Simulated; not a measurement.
trans-Ru(SnCl3)2(CO)4 (Sn₂RuC₄Cl₆O₄). Total charge 0; singlet. Geometry PBE-D4/def2-SVP; atoms count from 1.

Cartesian coordinates in Å:
```
C -1.768 -0.836 -0.015
C 1.766 0.838 0.011
C 0.037 -0.041 -1.955
C -0.040 0.037 1.954
Cl 0.064 -3.776 1.748
Cl 0.953 -3.622 -1.949
Cl 3.428 -2.378 0.649
Cl 0.016 3.819 -1.659
Cl -3.396 2.393 -0.760
Cl -1.051 3.571 1.985
O -2.805 -1.330 -0.024
O 2.802 1.332 0.016
O 0.057 -0.063 -3.103
O -0.065 0.055 3.102
Ru -0.001 0.000 -0.001
Sn 1.117 -2.427 0.098
Sn -1.114 2.428 -0.098
```

In the def2 sets Ru, Sn take a core potential; there is no spin–orbit coupling. Single mean-field runs in def2-TZVP are fitted with def2-universal-jkfit.

Estimate the Mulliken populations from the PBE0/def2-TZVP orbitals of the program.


| atom | charge (e) | d electrons |
| --- | --- | --- |
| C1 | 0.10 | – |
| C2 | 0.10 | – |
| C3 | 0.10 | – |
| C4 | 0.10 | – |
| Cl5 | -0.33 | – |
| Cl6 | -0.32 | – |
| Cl7 | -0.32 | – |
| Cl8 | -0.33 | – |
| Cl9 | -0.32 | – |
| Cl10 | -0.32 | – |
| O11 | -0.02 | – |
| O12 | -0.02 | – |
| O13 | -0.02 | – |
| O14 | -0.02 | – |
| Ru15 | -0.20 | 6.88 |
| Sn16 | 0.92 | – |
| Sn17 | 0.92 | – |
Mulliken values depend strongly on the basis.

And the Mayer bond orders between heavy atoms (over 0.3)?

C1–Ru15 0.93 (1.95 Å); C2–Ru15 0.93 (1.96 Å); C3–Ru15 0.93 (1.95 Å); C4–Ru15 0.93 (1.96 Å); Ru15–Sn16 0.65 (2.67 Å); Ru15–Sn17 0.65 (2.67 Å); C1–O11 2.36 (1.15 Å); C2–O12 2.36 (1.15 Å); C3–O13 2.36 (1.15 Å); C4–O14 2.36 (1.15 Å); Cl5–Sn16 0.94 (2.38 Å); Cl6–Sn16 0.94 (2.38 Å); Cl7–Sn16 0.94 (2.38 Å); Cl8–Sn17 0.94 (2.38 Å); Cl9–Sn17 0.94 (2.38 Å); Cl10–Sn17 0.94 (2.38 Å).
